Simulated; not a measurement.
Ag IV, configuration [Kr] 4d8 (the NIST ground configuration).

Method: Dirac Kohn-Sham, B86b exchange with PBE correlation, spin-unpolarised, spherical densities, finite nucleus; open shells fill j = l - 1/2 first; Fermi nuclear charge, rms radius 4.5454 fm; computed with a radial shooting solver on a logarithmic mesh with Libxc functionals.

Energy parts (eV):
| part | energy |
|---|---|
| total | -144638.665 |
| kinetic | 151369.897 |
| electron-nucleus | -349055.504 |
| Hartree | 57097.787 |
| exchange-correlation | -4050.846 |

Orbitals (lengths in bohr, moments of r in powers of bohr; <r^-3> diverges for s and p1/2):
orbital,occ.,eigenvalue (eV),<r^4>,<r^-3>,<1/r>
1s1/2,2,-25356.97,4.450e-06,-,49.44
2s1/2,2,-3766.265,0.0007899,-,11.39
2p1/2,2,-3502.739,0.0005145,-,11.37
2p3/2,4,-3327.374,0.0005932,3496,10.68
3s1/2,2,-722.7048,0.03698,-,3.984
3p1/2,2,-617.8727,0.03663,-,3.889
3p3/2,4,-586.9172,0.04103,627.5,3.722
3d3/2,4,-401.3780,0.03720,96.40,3.558
3d5/2,6,-395.1438,0.03856,90.74,3.515
4s1/2,2,-133.6121,1.289,-,1.530
4p1/2,2,-100.3679,1.776,-,1.413
4p3/2,4,-95.1520,2.001,105.8,1.361
4d3/2,4,-44.1169,5.941,10.61,1.071
4d5/2,4,-43.4481,6.202,9.902,1.058

The highest occupied level is 4d5/2 at -43.448 eV. The electron density at the nucleus is 1.458e+05 e/bohr^3. For comparison, the ionisation energy in NIST's Atomic Spectra Database is 49 eV (theoretical). In exact Kohn-Sham theory the highest level is minus the ionisation energy, but local and semilocal functionals leave it too shallow, through self-interaction and a potential that decays too fast; potentials with the right tail come closer. Summed over all electrons, <r^2> = 26.08 bohr^2, which gives a Langevin (diamagnetic) susceptibility term of -20.7 x 10^-6 cm^3/mol.

Beside tabulated values, note that spin-unpolarised runs miss the spin-polarisation part of the exchange energy of open shells.

Timing: the run behind this took 0.1 s of wall time on one thread (processor not recorded).
